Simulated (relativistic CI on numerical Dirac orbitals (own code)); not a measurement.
**Rg¹⁰⁸⁺: sensitivity of the levels to the model**

Base calculation: Dirac-Coulomb-Breit CI, KLI orbitals optimised for each configuration, QED by a radiative potential, unscaled Slater integrals.

CI space (outside the closed core 1s2): 2s, 2p, 3s, 3p, 3d, 4s, 4p, 4d, 4f, 5s, 5p, 5d, 5f, 5g. Levels of other configurations are missing.

Variants: (1) P86 correlation estimate; (2) Breit term removed. Shifts of the energy above 2s 2S_1/2, in eV, for the lowest level and the first level of each name with at least 55 % of one term (blank where a level changes its place among those of its configuration and J or its character, or is not in the variant):

| Level | Base | Δ(1) | Δ(2) |
| --- | --- | --- | --- |
| 2s 2S_1/2 | 0.0 | 0.0 | 0.0 |
| 2p 2P°_1/2 | 305.7 | -0.2 | -79.7 |
| 2p 2P°_3/2 | 11422.7 | -0.2 | +29.0 |
| 3s 2S_1/2 | 31183.5 | +1.1 | +52.5 |
| 3p 2P°_1/2 | 31249.5 | +1.2 | +35.0 |
| 3p 2P°_3/2 | 34574.8 | +1.2 | +58.4 |
| 3d 2D_3/2 | 34579.0 | +1.4 | +70.5 |
| 3d 2D_5/2 | 35289.4 | +1.4 | +71.2 |
| 4s 2S_1/2 | 41527.8 | +1.7 | +63.9 |
| 4p 2P°_1/2 | 41552.0 | +1.8 | +57.5 |
| 4p 2P°_3/2 | 42925.7 | +1.8 | +65.9 |
| 4d 2D_3/2 | 42927.9 | +1.9 | +70.9 |
| 4f 2F°_5/2 | 43231.0 | +1.9 | +71.4 |
| 4d 2D_5/2 | 43231.7 | +1.9 | +71.3 |
| 4f 2F°_7/2 | 43371.6 | +1.9 | +71.4 |
| 5s 2S_1/2 | 46097.2 | +2.1 | +67.7 |
| 5p 2P°_1/2 | 46108.7 | +2.2 | +64.6 |
| 5p 2P°_3/2 | 46797.7 | +2.2 | +68.6 |
| 5d 2D_3/2 | 46799.0 | +2.2 | +71.1 |
| 5f 2F°_5/2 | 46954.4 | +2.2 | +71.4 |
| 5d 2D_5/2 | 46954.8 | +2.2 | +71.3 |
| 5g 2G_7/2 | 47026.8 | +2.2 | +71.4 |

At this charge energies of transitions that change n are usually good to better than 1 %, and those within a shell (Δn = 0) to a few per cent.

Ionisation energy from the two ground configurations alone: base 53575.9 eV; Breit term removed 53647.6 eV.

Run times: 3 timed runs behind this took 0.15 to 0.59 s of wall time each, on one thread (processor not recorded).
